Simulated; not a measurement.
Values are calculated unless marked as measured or tabulated.
The nuclear charge of neutral berkelium is varied continuously with 97 electrons held in [Rn] 5f9 7s2. Code: a radial shooting solver on a logarithmic mesh with Libxc functionals. Model: Dirac Kohn-Sham, LDA (Slater exchange, Perdew-Wang correlation), spin-unpolarised, spherical densities, point nucleus; open shells fill j = l - 1/2 first. By the Hellmann-Feynman theorem dE/dZ = E(electron-nucleus)/Z, the electronic potential at the nucleus.

| Z | E (hartree) | E(electron-nucleus)/Z (hartree) | HOMO | e(HOMO) (eV) | <r> HOMO (bohr) |
|---|---|---|---|---|---|
| 96.75 | -31996.2185 | -866.536 | 5f7/2 | -0.250 | 1.351 |
| 97 | -32213.3828 | -870.780 | 5f7/2 | -2.768 | 1.295 |
| 97.25 | -32431.6095 | -875.037 | 5f7/2 | -5.566 | 1.254 |
| 97.5 | -32650.9024 | -879.309 | 7s1/2 | -7.384 | 3.610 |
| 97.75 | -32871.2657 | -883.600 | 7s1/2 | -9.165 | 3.479 |
| 98 | -33092.7039 | -887.909 | 7s1/2 | -11.040 | 3.362 |

The central difference of E at Z = 97 is -870.782 hartree, to compare with the third column; the second derivative is -17 hartree.

Run times: 6 timed runs behind this took 0.29 to 0.39 s of wall time each (median 0.3 s), on one thread (processor not recorded).
